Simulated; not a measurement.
Reactions of Ge₂H₁₂Si₃ (`[GeH3][SiH2][SiH2][SiH2][GeH3]`).

Gas-phase electronic energies from the program, PBE0-D4/def2-TZVP geometries. CBS: MP2 limit from def2 TZ/QZ plus the TZ coupled-cluster correction, frozen cores. This one scheme is used for every species. For Ga, Ge outer-core shells are correlated without core-valence functions, which leaves a few kJ/mol of doubt a bond. Scalar relativity is left out up to krypton. Each species was taken in one conformer, which may not be the lowest. Close contacts that the SMILES don't draw, and that count in the energies: Ga···O 2.32 Å in `C[CH](O)[GaH2]`; O···Ga 2.40 Å in `C[CH]([GaH2])O[SiH2][GeH3]`.

(1) Order these by ΔE at CCSD(T)/CBS, lowest first. (Estimate.)
A. `[GeH3][SiH2][SiH2][SiH2][GeH3]` + `C[SiH2]N[SiH3]` → `C[SiH2][NH][GeH3]` + `[SiH3][SiH2][SiH2][SiH2][GeH3]`
B. `[GeH3][SiH2][SiH2][SiH2][GeH3]` + `N[SiH2][SiH3]` → `[SiH3][SiH2][NH][GeH3]` + `[SiH3][SiH2][SiH2][GeH3]`
C. `[GeH3][SiH2][SiH2][SiH2][GeH3]` + CH₃SH → `C[SiH2][GeH3]` + `S[SiH2][SiH2][GeH3]`
D. `[GeH3][SiH2][SiH2][SiH2][GeH3]` + `[SiH3][SiH3]` → `[SiH3][SiH2][SiH2][SiH2][GeH3]` + `[SiH3][GeH3]`
E. `[GeH3][SiH2][SiH2][SiH2][GeH3]` + `C[CH](O)[GaH2]` → `[SiH3][SiH2][GeH3]` + `C[CH]([GaH2])O[SiH2][GeH3]`
F. `[GeH3][SiH2][SiH2][SiH2][GeH3]` + `C=N` → `C=N[SiH2][GeH3]` + `[SiH3][SiH2][GeH3]`
G. `[GeH3][SiH2][SiH2][SiH2][GeH3]` + `C#[C][GeH2][SiH3]` → `C#C[SiH2][GeH3]` + `[SiH3][GeH2][SiH2][SiH2][GeH3]`

Largest T1 diagnostic: 0.013, for `C[CH](O)[GaH2]`.

Results:

(1) C (-91.6 kJ/mol), E (-65.1 kJ/mol), G (-32.8 kJ/mol), F (-11.4 kJ/mol), D (+0.9 kJ/mol), B (+16.8 kJ/mol), A (+62.4 kJ/mol).

Wall times of runs on species here (5 to 17 atoms): PBE0-D4/def2-TZVP relaxation (20 runs), 2.7 to 91 s each on 2 to 8 threads, plus one NVIDIA H100 GPU for 5 of the runs; PBE0-D4/def2-TZVP vibrational analysis (12 runs), 7.5 s to 2.9 min each on 2 to 8 threads, plus one NVIDIA H100 GPU for one of the runs. They ran on various AMD EPYC, Arm Neoverse and Intel Xeon processors (where recorded). Some hosts and some GPUs were shared, so the times are rough. The program was a development build.
